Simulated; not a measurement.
Reactions of C2H6BClS, SMILES `CC(Cl)BS`.

Calculated with an electronic-structure code (gas phase, PBE0-D4/def2-TZVP geometries, no zero-point term in ΔE). CCSD(T)/CBS adds triple-zeta CCSD(T) − MP2 to the extrapolated MP2 energy (def2 sets, frozen cores). This one scheme is used for every species. Each species was taken in one conformer, which may not be the lowest. Close contacts that the SMILES don't draw, and that count in the energies: Cl···B 2.13 Å in `BC(C)Cl`.

Problem. Order these by ΔE at CCSD(T)/CBS, lowest first. (An estimate is asked.)
A. `CC(Cl)BS` + H₂ → `BS` + `CCCl`
B. `CC(Cl)BS` + NH₃ → `CC(Cl)BN` + H₂S
C. `CC(Cl)BS` + `FC[NH][AlH2]` → `BC(C)Cl` + `FC[NH][AlH][SH]`
D. `CC(Cl)BS` + `O[SiH2]F` → `F[SiH2]OBS` + `CCCl`
E. `CC(Cl)BS` + `BN` → `CC(Cl)BN` + `BS`
F. `CC(Cl)BS` + `F[SiH2]O[SiH3]` → `[SiH3]O[SiH2]BS` + `CC(F)Cl`
G. `CC(Cl)BS` + HCl → `CC(Cl)Cl` + `BS`
H. `CC(Cl)BS` + `CCSC` → `CSBS` + `CCC(C)Cl`

Solution. D (-114.8 kJ/mol), H (-95.7 kJ/mol), B (-46.0 kJ/mol), C (-31.7 kJ/mol), A (-20.9 kJ/mol), E (-1.4 kJ/mol), G (+62.8 kJ/mol), F (+231.6 kJ/mol).

Largest T1 diagnostic: 0.015, for `BS`.

Wall-clock times of runs on species here: PBE0-D4/def2-TZVP vibrational analysis (18 runs), 0.15 s to 4.3 min each. They ran on 2 to 4 threads of various AMD EPYC, Arm Neoverse and Intel Xeon processors (where recorded). Some shared hosts; development build.
